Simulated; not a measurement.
Harmonic frequencies (cm⁻¹) at PBE0-D4/def2-TZVP from the program: 32, 97, 149, 243, 289, 331, 361, 422, 507, 724, 739, 786, 835, 844, 863, 901, 911, 943, 963, 2208, 2221, 2229, 3903, 3907.

Each molecule was computed in one conformer, which needn't be the lowest.

Q: Which molecule is it?
A. `O[SiH](F)O[SiH2]F`
B. `F[SiH](Cl)C#[C][GeH3]`
C. `O[SiH2]O[SiH2]F`
D. `O[SiH](O)[SiH2]F`

A: D.

Wall times of runs on species here: PBE0-D4/def2-TZVP vibrational analysis (4 runs), 66 s to 2.1 min each. They ran on 2 to 4 threads of various AMD EPYC, Arm Neoverse and Intel Xeon processors (where recorded), plus one NVIDIA H100 GPU for one of the runs. Some shared hosts and GPUs; development build.
